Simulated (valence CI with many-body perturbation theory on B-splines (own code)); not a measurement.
Level structure of Pa85+

Computed by valence CI with perturbative core correlation (CI+MBPT): four valence electrons over a frozen Dirac-Fock core [He], a basis of 11 s, 11 p, 9 d, 7 f, 5 g, 2 h, 1 i functions for each j, with the one-electron correlation potential Σ1, the two-electron term Σ2, the three-electron term Σ3, Breit, model QED; selected CI, second order for the rest (own B-spline code, finite nucleus).

The last digits are not significant, and no measured levels were compared; by estimate large intervals hold to a few tenths of a per cent, small ones and those within an open d or f shell to about a per cent. Among the levels kept, up to 310 cm⁻¹ of a level comes from second order outside the variational space, and about a tenth of that is noise between levels of different J, which matters for small intervals.

Levels 91 to 98 of 98, with energies above the lowest level, (2s^2 2p1/2^2) J=0. "Leading %" is the weight of the configuration and term that name the level; weights of strongly mixed levels are sums over their largest components and can fall short. In the jj column 3d3/2^4 stands for four electrons in 3d with j = 3/2. Lifetimes count E1, E2, E3, M1 and M2 decay at the calculated energies, and are blank where another channel may lead or the interval is too uncertain; long ones can be off by a factor of two.

```json
{"No.": "91", "Configuration": "2s2p²3p", "Term": "³D°", "J": "3", "E (eV)": "22800", "Leading %": "47", "Second component": "31 % 2s2p²3p ³F°", "Lifetime": "1.24 fs", "Leading jj": "2s 2p1/2 2p3/2 3p3/2 (95 %)"}
{"No.": "92", "Configuration": "2s2p²3d", "Term": "³D", "J": "3", "E (eV)": "22804", "Leading %": "34", "Second component": "28 % 2s2p²3d ³F", "Lifetime": "238 as", "Leading jj": "2s 2p1/2 2p3/2 3d3/2 (100 %)"}
{"No.": "93", "Configuration": "2s2p²3d", "Term": "³D", "J": "2", "E (eV)": "22814", "Leading %": "35", "Second component": "17 % 2s2p²3d ⁵P", "Lifetime": "209 as", "Leading jj": "2s 2p1/2 2p3/2 3d3/2 (100 %)"}
{"No.": "94", "Configuration": "2s2p²3p", "Term": "³P°", "J": "0", "E (eV)": "22818", "Leading %": "79", "Second component": "20 % 2s2p²3p ¹S°", "Lifetime": "6.55 fs", "Leading jj": "2s 2p1/2 2p3/2 3p3/2 (100 %)"}
{"No.": "95", "Configuration": "2s2p²3p", "Term": "¹D°", "J": "2", "E (eV)": "22823", "Leading %": "43", "Second component": "20 % 2s2p²3p ³D°", "Lifetime": "1.75 fs", "Leading jj": "2s 2p1/2 2p3/2 3p3/2 (99 %)"}
{"No.": "96", "Configuration": "2s2p²3p", "Term": "³S°", "J": "1", "E (eV)": "22825", "Leading %": "34", "Second component": "26 % 2s2p²3p ³D°", "Lifetime": "1.54 fs", "Leading jj": "2s 2p1/2 2p3/2 3p3/2 (99 %)"}
{"No.": "97", "Configuration": "2s2p²3d", "Term": "³P", "J": "1", "E (eV)": "22827", "Leading %": "34", "Second component": "29 % 2s2p²3d ⁵P", "Lifetime": "198 as", "Leading jj": "2s 2p1/2 2p3/2 3d3/2 (100 %)"}
{"No.": "98", "Configuration": "2s2p²3p", "Term": "³P°", "J": "1", "E (eV)": "22834", "Leading %": "48", "Second component": "26 % 2s2p²3p ¹P°", "Lifetime": "3.49 fs", "Leading jj": "2s 2p1/2 2p3/2 3p3/2 (96 %)"}
```

The calculation behind this took 3.1 min on one thread of Arm Neoverse V2. The host was shared with other jobs.
